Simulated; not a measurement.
Gas-phase electronic energies from the program, PBE0-D4/def2-TZVP geometries. CCSD(T)/CBS adds triple-zeta CCSD(T) − MP2 to the extrapolated MP2 energy (def2 sets, frozen cores). This one scheme is used for every species. Functionals use def2-TZVPP. B3LYP here is the variant with VWN-RPA as its local correlation; programs differ in this. Elements past krypton have def2 core potentials. For Sb outer-core shells are correlated without core-valence functions, which leaves a few kJ/mol of doubt a bond. One conformer a species, not always the lowest.

Reaction (cleavage of the B–Sb bond): `[BH2][Sb]([CH3])[CH3]` + `C=CS` → `BSC=C` + `[CH3][SbH][CH3]`

| level | ΔE (kJ/mol) | difference from CCSD(T)/CBS |
| --- | --- | --- |
| r2SCAN-D4 | -110.3 | -7.3 |
| PBE0-D4 | -107.5 | -4.5 |
| B3LYP-D4 | -108.9 | -5.9 |
| ωB97M-V | -109.2 | -6.2 |
| HF/def2-TZVPP | -103.8 | -0.8 |
| MP2/def2-TZVPP | -106.2 | -3.2 |
| CCSD/def2-TZVPP | -103.4 | -0.4 |
| CCSD(T)/def2-TZVPP | -104.9 | -1.9 |
| SCS-MP2/def2-QZVPP | -104.6 | -1.6 |
| MP2/CBS(def2) | -104.4 | -1.4 |
| CCSD(T)/CBS | -103.0 | 0 |

Largest T1 diagnostic among the species: 0.014.

CCSD(T)/CBS has its own doubt, a few kJ/mol and more with outer-core shells, so smaller differences from it don't rank the levels.

Wall-clock times of runs on species here (7 to 12 atoms): PBE0-D4/def2-TZVPP single point (4 runs), 0.75 to 3 s each on 2 to 4 threads; CCSD(T)/def2-QZVPP single point, 5.6 min on 4 threads. They ran on various AMD EPYC and Intel Xeon processors (where recorded). Some hosts were shared, so the times are rough. The program was a development build.
